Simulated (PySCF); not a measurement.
These compounds are isomers of formula C$_{7}$H$_{8}$ClFSi.

A. SMILES FCc1cccc([SiH3])c1Cl
B. `C#C[C@@]1(Cl)C([SiH2]F)=C[C@@H]1C`
C. `C/C=C/C1=C(F)[SiH2]C=C1Cl`

Spectrum 1. ¹H NMR (300 MHz, computed): δ 7.33 (m, 1H), 5.45 (m, 1H), 5.43 (m, 1H), 3.30 (m, 1H), 2.34 (s, 1H), 1.39 (d, 3H). ¹³C{¹H} NMR (computed): δ 169.3 (CH), 157.1 (C), 87.1 (C), 84.0 (CH), 65.5 (C), 57.5 (CH), 19.3 (CH3).

Spectrum 2. ¹H NMR (300 MHz, computed): δ 7.96 (m, 1H), 7.84 (d, 1H), 7.64 (m, 1H), 5.92 (m, 2H), 4.57 (s, 3H). ¹³C{¹H} NMR (computed): δ 146.6 (C), 141.7 (C), 141.1 (CH), 137.9 (C), 132.7 (CH), 132.0 (CH), 85.6 (CH2).

Spectrum 3. ¹H NMR (300 MHz, computed): δ 7.14 (m, 1H), 6.66 (m, 1H), 5.53 (m, 1H), 4.64 (m, 2H), 2.09 (d, 3H). ¹³C{¹H} NMR (computed): δ 182.4 (C), 160.6 (C), 146.4 (CH), 137.1 (C), 127.4 (CH), 114.3 (CH), 24.7 (CH3).

PySCF 2.14.0 with density-fitted response routines calculation with GFN2-xTB structure and shieldings: GIAO PBE0/pcSseg-1; non-relativistic Hamiltonian, no solvent model, one averaged value for each set of equivalent atoms, a single conformation.

Chemical shifts δ = σref − σ; ¹H (σref 31.72), ¹³C (σref 186.93) against TMS, all at this level. Splittings of carbon signals by F and P are missing where no couplings were computed. Where no couplings were computed, multiplicities follow the n + 1 count of equivalent neighbours, and m marks all less simple cases (inequivalent or close neighbours, rings, F or P nearby). Shifts are as computed. Against solution values, carbons near 30 ppm lie about +3 ppm off and those near 130 ppm about +5 ppm; carbons on Cl a further +6 ppm. Of 1309 compounds with measured shifts, 239 miss one by over three times the rms of a fit or turn the order of signals round; such compounds aren't used in these exercises. Carbons bonded to Cl come out too deshielded.

Question: Match each spectrum to its structure.

Answer: 1–B, 2–A, 3–C.

- Spectrum 1 (B): 7 ¹³C signals; δC 157.1 is a fully substituted alkene carbon; δC 87.1 is an alkyne carbon.
- Spectrum 2 (A): 7 ¹³C signals; δC 132.7 is an aromatic CH; δC 132.0 is an aromatic CH.
- Spectrum 3 (C): 7 ¹³C signals; δC 160.6 is a fully substituted alkene carbon; δC 146.4 is an alkene CH.

Run times: 3 timed runs behind this (PBE0/pcSseg-1 NMR shielding; inputs of 18 atoms) needed 85 s to 2 min of wall time each, on one thread of Arm Neoverse N1. The hosts were shared with other jobs.
